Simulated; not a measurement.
`C=C(F)[SiH2]S` + `C=C=CO` → `C=C=C(O)[SiH2]S` + `C=CF`  (formal exchange of groups at the Si–C bond)

Isolated molecules relaxed with PBE0-D4/def2-TZVP; ΔE leaves out vibrations. CCSD(T)/CBS is the MP2 limit (def2-TZVPP, def2-QZVPP) plus CCSD(T) − MP2 in def2-TZVPP, frozen cores. Functionals use def2-TZVPP. B3LYP here is the variant with VWN-RPA as its local correlation; programs differ in this. One conformer a species, not always the lowest.

```
             level  ΔE (kJ/mol)  difference from CCSD(T)/CBS
            PBE-D4        -12.1                          0.0
         r2SCAN-D4        -12.4                         -0.3
           PBE0-D4        -12.9                         -0.8
          B3LYP-D4        -12.1                          0.0
           ωB97X-V        -10.4                          1.7
           ωB97M-V        -11.0                          1.1
            B2PLYP        -11.8                          0.3
               PBE        -10.4                          1.7
            r2SCAN        -11.7                          0.4
              PBE0        -11.2                          0.9
             B3LYP         -9.4                          2.7
     HF/def2-TZVPP        -10.0                          2.1
    MP2/def2-TZVPP        -16.4                         -4.3
SCS-MP2/def2-TZVPP        -14.1                         -2.0
   CCSD/def2-TZVPP        -11.7                          0.4
CCSD(T)/def2-TZVPP        -12.6                         -0.5
     HF/def2-QZVPP        -10.1                          2.0
    MP2/def2-QZVPP        -16.2                         -4.1
SCS-MP2/def2-QZVPP        -13.8                         -1.7
      HF/CBS(def2)        -10.2                          1.9
     MP2/CBS(def2)        -15.9                         -3.8
    CCSD/CBS(def2)        -11.2                          0.9
       CCSD(T)/CBS        -12.1                            0
```

Largest T1 diagnostic among the species: 0.013.

CCSD(T)/CBS has its own doubt, a few kJ/mol and more with outer-core shells, so smaller differences from it don't rank the levels.

Wall times of runs on species here (6 to 12 atoms): PBE-D4/def2-TZVPP single point (4 runs), 0.95 to 4.6 s each; B3LYP-D4/def2-TZVPP single point (4 runs), 1.4 to 9 s each; B97M-V/def2-TZVPP single point (3 runs), 2.6 to 7 s each; wB97M-V/def2-TZVPP single point (4 runs), 3.6 to 19 s each; PBE0-D4/def2-TZVP relaxation (4 runs), 8 to 71 s each; PBE0-D4/def2-TZVP vibrational analysis (3 runs), 30 to 76 s each. They ran on 2 to 4 threads of various AMD EPYC, Arm Neoverse and Intel Xeon processors (where recorded). Some hosts were shared, so the times are rough. The program was a development build.
